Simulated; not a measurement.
Values are calculated unless marked as measured or tabulated.
Species: Md67+. Configuration: [Ar] 3d10 4s2 4p4 (the NIST ground configuration). Level of theory: Dirac Kohn-Sham, PBE, spin-unpolarised, spherical densities, point nucleus; open shells are shared between the two j in proportion to 2j + 1 (a radial shooting solver on a logarithmic mesh with Libxc functionals).

Normalised radial functions P(r) = r R(r) (large component), r in bohr:

r	3p1/2	3d3/2	3d5/2
0.0005603	0.1138	0.0002	0.0000
0.0007966	0.1493	0.0003	0.0000
0.001142	0.1993	0.0007	0.0001
0.001624	0.2676	0.0014	0.0004
0.002309	0.3641	0.0030	0.0010
0.003309	0.5045	0.0066	0.0027
0.004705	0.6980	0.0146	0.0072
0.00669	0.9609	0.0328	0.0188
0.009589	1.2999	0.0750	0.0488
0.01363	1.6533	0.1660	0.1195
0.01954	1.8919	0.3613	0.2822
0.02779	1.7334	0.7283	0.6072
0.03951	0.8647	1.3394	1.1783
0.05664	-0.8121	2.1713	2.0033
0.08053	-2.5412	2.8674	2.7606
0.1154	-3.1188	2.8841	2.8979
0.1641	-2.1017	1.9847	2.0844
0.2334	-0.7307	0.8087	0.8933
0.3345	-0.1009	0.1499	0.1762
0.4756	-0.0043	0.0099	0.0125
0.6763	0.0000	0.0001	0.0002

3p1/2: eigenvalue -11047.5 eV, 1 radial node at r = 0.0483 bohr, <r> = 0.117 bohr, 90 % of the charge inside 0.177 bohr. 3d3/2: eigenvalue -8946.5 eV, 0 radial nodes, <r> = 0.116 bohr, 90 % of the charge inside 0.180 bohr. 3d5/2: eigenvalue -8653.1 eV, 0 radial nodes, <r> = 0.122 bohr, 90 % of the charge inside 0.187 bohr.

Time and hardware: the run behind this needed 0.09 s on one thread (processor not recorded).
